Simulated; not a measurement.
Reactions of AlH5NP, SMILES `N[PH][AlH2]`.

Calculated with an electronic-structure code (gas phase, PBE0-D4/def2-TZVP geometries, no zero-point term in ΔE). CBS: MP2 limit from def2 TZ/QZ plus the TZ coupled-cluster correction, frozen cores. This one scheme is used for every species, atoms too. Functionals use def2-TZVPP. Open shells (•) are unrestricted, without spin–orbit coupling. Spin–orbit coupling would lower the free atoms: a little for Al. Elements past krypton have def2 core potentials. For Te outer-core shells are correlated without core-valence functions, so the limit isn't a true one: a few kJ/mol of doubt a bond, and 10 to 20 or more in all where bonds break to atoms. Scalar relativity is left out up to krypton. One conformer a species, not always the lowest.

```tsv
reaction	CCSD(T)/CBS(def2) (eV)
`N[PH][AlH2]` → Al• + 5 H• + N• + P•	22.85
`N[PH][AlH2]` + `C[SiH2]N` → `C[SiH2]N[PH][AlH2]` + NH₃	-0.14
`N[PH][AlH2]` + `C[SiH2]F` → `C[SiH](F)PN` + `[AlH3]`	0.20
`N[PH][AlH2]` + H₂Te → `NP[TeH]` + `[AlH3]`	?
`N[PH][AlH2]` + `[F][ZnH]` → `N[PH][Zn][F]` + `[AlH3]`	0.04
`N[PH][AlH2]` + `[SiH3]S` → `NPS[SiH3]` + `[AlH3]`	?
```

(1) Fill in the missing values. (Best estimate.)

Largest T1 diagnostic: 0.018, for Al•.

## Answers

(1) The program gave: `N[PH][AlH2]` + H₂Te → `NP[TeH]` + `[AlH3]`: -0.15 eV; `N[PH][AlH2]` + `[SiH3]S` → `NPS[SiH3]` + `[AlH3]`: -0.06 eV.

Wall-clock times of runs on species here (3 to 14 atoms): PBE0-D4/def2-TZVPP single point (13 runs), 0.25 to 5.5 s each; PBE0-D4/def2-TZVP vibrational analysis (12 runs), 1.5 s to 4.6 min each. They ran on 2 to 4 threads of various AMD EPYC, Arm Neoverse and Intel Xeon processors (where recorded). Some hosts were shared, so the times are rough. The program was a development build.
